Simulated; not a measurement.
An input meant for the cluster CuI2 (charge 0, doublet).

```yaml
crystal:
  periodic: [false, false, false]
  atoms:
    - {symbol: Cu, position_ang: [0.000479, 0.000071, 0.000143]}
    - {symbol: I, position_ang: [-0.641682, -0.607631, 2.235055]}
    - {symbol: I, position_ang: [0.641203, 0.607569, -2.235198]}
basis:
  gaussian: {orbitals: def2-TZVPD}
magnetization: {spin_polarized: true, initial_magnetization: 2}
hamiltonian: {xc: {name: PBE0}, dispersion: d3bj}
scf: {omitted_lower_state_checks: [starts]}
output: {forces: true}
```

```sh
$ dft run in.yaml --threads 4 --pin off --events-out ev --progress --plain --max-ram 3916MiB
```

Output, abridged:

```
Error: a molecule whose nuclei and cores have a total charge of 79 cannot have a net charge of 0 together with 2 unpaired electrons
```

In this input the number of unpaired electrons doesn't fit the electron count. The program refused the input.

Time and hardware: the calculation behind this (3 atoms in its input) lasted 0.05 s of wall time on 4 threads of Arm Neoverse N1. The host was shared with other jobs. The program was a development build.
